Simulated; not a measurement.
Reaction (homolysis of the H–N bond): `CN[SiH2]F` → H• + `C[N][SiH2]F`•

Isolated molecules relaxed with PBE0-D4/def2-TZVP; ΔE leaves out vibrations. CBS: MP2 limit from def2 TZ/QZ plus the TZ coupled-cluster correction, frozen cores. This one scheme is used for every species, atoms too. DFT in def2-TZVPP. B3LYP here is the variant with VWN-RPA as its local correlation; programs differ in this. No spin–orbit coupling; open shells (•) take unrestricted orbitals. Each species was taken in one conformer, which may not be the lowest.

What is ΔE at CCSD(T)/CBS? (Estimate.)

The program gave: +485.5 kJ/mol.

What do these levels give: B3LYP-D4, ωB97M-V, r2SCAN0, MP2/def2-SVP, CCSD/def2-SVP, MP2/def2-QZVPP? (Best estimate.)

Computed: B3LYP-D4 464.9, ωB97M-V 476.5, r2SCAN0 454.9, MP2/def2-SVP 477.9, CCSD/def2-SVP 466.0, MP2/def2-QZVPP 494.6 kJ/mol.

Largest T1 diagnostic among the species: 0.015.

From BLYP to BHLYP (50 % exact exchange), in def2-TZVPP and without D4, ΔE moves by +7.2 kJ/mol. In def2-TZVPP, CCSD(T) changes the Hartree–Fock value by +118.3 kJ/mol (the triples alone add +4.2 kJ/mol) and MP2 changes it by +131.6 kJ/mol; breaking electron pairs costs correlation energy, which Hartree–Fock lacks.

Wall-clock times of runs on species here (9 to 10 atoms): PBE0-D4/def2-TZVPP single point (2 runs), 3.2 to 4 s each; PBE0-D4/def2-TZVP vibrational analysis (2 runs), 72 s to 3.2 min each. They ran on 2 to 4 threads of AMD EPYC 7R13 or Arm Neoverse V2. The hosts were shared, and the program was a development build.
